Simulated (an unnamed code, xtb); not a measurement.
**C4H5BF2S: which of two isomers lies lower**

Structure a is `CC(=S)/C=C/B(F)F`, a singlet and structure b is `FB(F)[C@@H]1CCC1=S`, a singlet. Both are isolated molecules in the gas phase, relaxed with B3LYP-D3(BJ)/def2-SVP, each in the lowest conformer that the search found.

Task: Estimate which is lower in electronic energy at CCSD(T)/def2-SVP + ΔMP2/def2-TZVPP, and by roughly how much.

Result: The CCSD(T)/def2-SVP + ΔMP2/def2-TZVPP calculation puts structure a lower, by 9.3 kcal/mol.

Level by level:

| level | geometry | E(b) − E(a) (kcal/mol) | departure from the last row (kcal/mol) | job, with rough time for the two |
| --- | --- | --- | --- | --- |
| GFN2-xTB | GFN2-xTB | −5.5 | −14.9 | optimisation |
| HF/STO-3G | GFN2-xTB | −18.1 | −27.5 | single point, 0.36 s |
| r2SCAN-D4/def2-SVP | GFN2-xTB | +7.3 | −2.0 | single point, 3.9 s |
| B3LYP-D3(BJ)/def2-SVP | B3LYP-D3(BJ)/def2-SVP | +9.5 | +0.2 | optimisation, 56 s |
| HF/def2-SVP | B3LYP-D3(BJ)/def2-SVP | +11.2 | +1.8 | part of the CCSD(T) run |
| MP2/def2-SVP | B3LYP-D3(BJ)/def2-SVP | +6.7 | −2.6 | part of the CCSD(T) run |
| CCSD(T)/def2-SVP | B3LYP-D3(BJ)/def2-SVP | +8.7 | −0.6 | single point |
| CCSD(T)/def2-SVP + ΔMP2/def2-TZVPP | B3LYP-D3(BJ)/def2-SVP | +9.3 |  | single point, 86 s |

As drawn, b has 2 C–C in place of 1 C=C. Structure a has no ring, b a 4-membered ring.

GFN2-xTB, HF/STO-3G put the two in the other order. The largest departure from CCSD(T)/def2-SVP + ΔMP2/def2-TZVPP is that of HF/STO-3G, 27.5 kcal/mol. The last row adds to CCSD(T) the change of the MP2 difference between the two basis sets, here +0.6 kcal/mol.

With thermal terms from frequencies at re-optimised GFN2-xTB minima (ideal gas, soft modes damped towards free rotors, one conformer each, 298.15 K, 1 atm): the zero-point term adds +1.2 kcal/mol; ΔH is +9.9 and ΔG +11.3 kcal/mol.

The correlated steps freeze 12 core orbitals. Mirror images aren't counted in ΔG. Run with the unnamed code, xtb 6.7.1; the last row on 4 threads of Arm Neoverse V2 on a shared host.
